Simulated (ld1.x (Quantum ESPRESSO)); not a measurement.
## Plane-wave convergence, PAW potential for nobelium

```
Element                 : nobelium (No)
Generator               : ld1.x (Quantum ESPRESSO) 7.5
Type                    : PAW
Functional              : LDA (PZ)
Relativity              : scalar-relativistic
Frozen core             : [Xe] 4f14 5d10
Valence charge          : 24
Reference configuration : 5f14 6s2 6p6 6d0 7s2 7p0
Partial waves           : 6s (bound): rcut 1.90, rcutus 2.25 bohr; 7s (bound): rcut 1.90, rcutus 2.25 bohr; 6p (bound): rcut 2.05, rcutus 2.60 bohr; 7p (bound, empty): rcut 2.05, rcutus 2.60 bohr; 6d (bound, empty): rcut 3.25, rcutus 3.75 bohr; 6d channel at 0.8 Ry: rcut 3.25, rcutus 3.75 bohr; 5f (bound): rcut 1.10, rcutus 1.25 bohr; 5f channel at 2.6 Ry: rcut 1.10, rcutus 1.25 bohr
Local potential         : all-electron potential smoothed inside 3.35 bohr (lloc = -1)
Core correction         : Bessel-smoothed model core, default radius (core density twice the valence density)
Augmentation charge     : PSQ, inside the norm-conserving radii
```

The pseudo-atom Hamiltonian at the reference potential is diagonalised in spherical Bessel functions j_l(qr) that vanish at 20 bohr, with q² up to the cutoff. All-electron valence levels (Ry): 6s -4.7271, 7s -0.3198, 6p -1.9003, 7p -0.0618, 6d -0.0304, 5f -0.4368.

How do the lowest levels (Ry) of each channel move with the cutoff, and are there ghosts?

```csv
cutoff (Ry),s #1,s #2,s #3,p #1,p #2,d #1,f #1,Σ f·Δε (mRy)
8,-4.7089,-0.2581,0.0135,-1.8853,-0.0468,-0.0302,0.1036,7817.1
18,-4.7267,-0.3182,0.0050,-1.9001,-0.0609,-0.0303,0.1036,7572.2
30,-4.7270,-0.3196,0.0048,-1.9003,-0.0616,-0.0303,0.1036,7567.0
50,-4.7271,-0.3198,0.0048,-1.9003,-0.0617,-0.0303,-0.0366,5604.5
80,-4.7271,-0.3198,0.0048,-1.9003,-0.0617,-0.0303,-0.4296,101.6
120,-4.7271,-0.3198,0.0048,-1.9003,-0.0617,-0.0303,-0.4357,16.7
180,-4.7271,-0.3198,0.0048,-1.9003,-0.0617,-0.0303,-0.4367,2.8
300,-4.7271,-0.3198,0.0048,-1.9003,-0.0617,-0.0303,-0.4369,0.1
400,-4.7271,-0.3198,0.0048,-1.9003,-0.0617,-0.0303,-0.4369,0.0
```

Result: no extra level below or beside the all-electron valence levels (s, p, d, f tested); 10 mRy is reached at 140 Ry and 1 mRy at 230 Ry.

Test run stopped at test 1 of 9 (negative rho).

Time and hardware: the run behind this took 2.4 s (wall time) on one thread (processor not recorded).
